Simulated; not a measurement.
C4H7FSi (`CC1(F)C=C1[SiH3]`) at its PBE0-D4/def2-TZVP geometry, where that method's forces vanish. The species carries charge 0 and has multiplicity 1.

```tsv
atom	x (Å)	y (Å)	z (Å)
C1	-0.5328	1.5297	-1.1228
C2	0.0416	0.1532	-0.9949
F3	1.1915	0.0704	-1.7802
C4	-0.6850	-1.0814	-0.7852
C5	0.0364	-0.6800	0.2319
Si6	0.6941	-0.9109	1.9377
H7	-0.7994	1.7378	-2.1616
H8	0.1975	2.2779	-0.8057
H9	-1.4259	1.6271	-0.5054
H10	-1.3378	-1.8383	-1.1917
H11	0.1345	-2.1467	2.5401
H12	2.1735	-1.0025	1.8755
H13	0.3117	0.2637	2.7624
```

**Question.** For each bond, give half the difference of the two atoms' forces along it (eV/Å; positive pushes the atoms apart) under PBE-D4, r2SCAN-D4, B3LYP-D4, ωB97M-V in def2-TZVPP. (An estimate is asked.)

**Answer.** The calculation gave: 
```
   bond  length (Å)  PBE-D4  r2SCAN-D4  B3LYP-D4  ωB97M-V
  C1–C2       1.497   -0.18      -0.04      0.04     0.08
  C1–H7       1.093    0.12      -0.02     -0.06    -0.09
  C1–H8       1.092    0.11      -0.03     -0.06    -0.08
  C1–H9       1.090    0.09      -0.02     -0.06    -0.07
  C2–F3       1.395    0.49       0.34      0.37     0.19
  C2–C4       1.448    0.27       0.04      0.03     0.07
  C2–C5       1.483    0.37       0.15      0.03    -0.02
  C4–C5       1.310    0.69       0.33      0.06    -0.02
 C4–H10       1.079   -0.19      -0.13     -0.12    -0.12
 C5–Si6       1.843   -0.41      -0.21      0.01     0.15
Si6–H11       1.484    0.08      -0.02     -0.06    -0.12
Si6–H12       1.484    0.09      -0.01     -0.07    -0.14
Si6–H13       1.485    0.09      -0.01     -0.07    -0.13
```

B3LYP here is the variant with VWN-RPA as its local correlation; programs differ in this.

Computed with an electronic-structure code.

Wall-clock times of runs on this molecule (13 atoms): PBE-D4/def2-TZVPP single point, 3.8 s; PBE0-D4/def2-TZVPP single point, 4.8 s; r2SCAN-D4/def2-TZVPP single point, 6 s; B3LYP-D4/def2-TZVPP single point, 7 s; wB97M-V/def2-TZVPP single point, 13 s; PBE0-D4/def2-TZVP relaxation, 48 s. They ran on 4 threads of Intel Xeon at 2.6 GHz. The hosts were shared, so the times are rough. The program was a development build.
